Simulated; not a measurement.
Reactions of `[OH][Ge]([GeH3])([GeH3])[GeH3]`.

Gas-phase electronic energies from the program, PBE0-D4/def2-TZVP geometries. CCSD(T)/CBS is the MP2 limit (def2-TZVPP, def2-QZVPP) plus CCSD(T) − MP2 in def2-TZVPP, frozen cores. This one scheme is used for every species. def2 core potentials past Kr. For Ge, Sn outer-core shells are correlated without core-valence functions, which leaves a few kJ/mol of doubt a bond. Scalar relativity is left out up to krypton. One conformer a species, not always the lowest.

```json
{"reaction": "`[OH][Ge]([GeH3])([GeH3])[GeH3]` + `N=C=O` → `O=C=[N][GeH3]` + `[OH][GeH]([GeH3])[GeH3]`", "CCSD/CBS(def2) (eV)": "-0.04", "CCSD(T)/CBS(def2) (eV)": "0.00"}
{"reaction": "`[OH][Ge]([GeH3])([GeH3])[GeH3]` + `O[SiH](F)F` → `F[SiH](F)[O][GeH3]` + `[OH][GeH]([GeH3])[GeH3]`", "CCSD/CBS(def2) (eV)": "-0.02", "CCSD(T)/CBS(def2) (eV)": "0.01"}
{"reaction": "`[OH][Ge]([GeH3])([GeH3])[GeH3]` + `O[SiH](F)S` → `O[SiH](F)[S][GeH3]` + `[OH][GeH]([GeH3])[GeH3]`", "CCSD/CBS(def2) (eV)": "-0.11", "CCSD(T)/CBS(def2) (eV)": "-0.10"}
{"reaction": "`[OH][Ge]([GeH3])([GeH3])[GeH3]` + silanol → `[OH][GeH]([GeH3])[GeH3]` + `[SiH3][O][GeH3]`", "CCSD/CBS(def2) (eV)": "0.03", "CCSD(T)/CBS(def2) (eV)": "0.06"}
{"reaction": "`[OH][Ge]([GeH3])([GeH3])[GeH3]` + `[SnH4]` → `[GeH3][SnH3]` + `[OH][GeH]([GeH3])[GeH3]`", "CCSD/CBS(def2) (eV)": "-0.13", "CCSD(T)/CBS(def2) (eV)": "-0.11"}
{"reaction": "`[OH][Ge]([GeH3])([GeH3])[GeH3]` + `[OH][GeH2][F]` → `[F][GeH2][O][GeH3]` + `[OH][GeH]([GeH3])[GeH3]`", "CCSD/CBS(def2) (eV)": "0.05", "CCSD(T)/CBS(def2) (eV)": "0.08"}
```

Largest T1 diagnostic: 0.018, for `N=C=O`.

Wall times of runs on species here (4 to 15 atoms): PBE0-D4/def2-TZVPP single point (14 runs), 0.6 to 28 s each on 2 to 4 threads, plus one NVIDIA H100 GPU for one of the runs; PBE0-D4/def2-TZVP vibrational analysis (12 runs), 16 s to 3.6 min each on 2 to 4 threads, plus one NVIDIA H100 GPU for one of the runs. They ran on various AMD EPYC, Arm Neoverse and Intel Xeon processors (where recorded). Some hosts and some GPUs were shared with other jobs. The program was a development build.
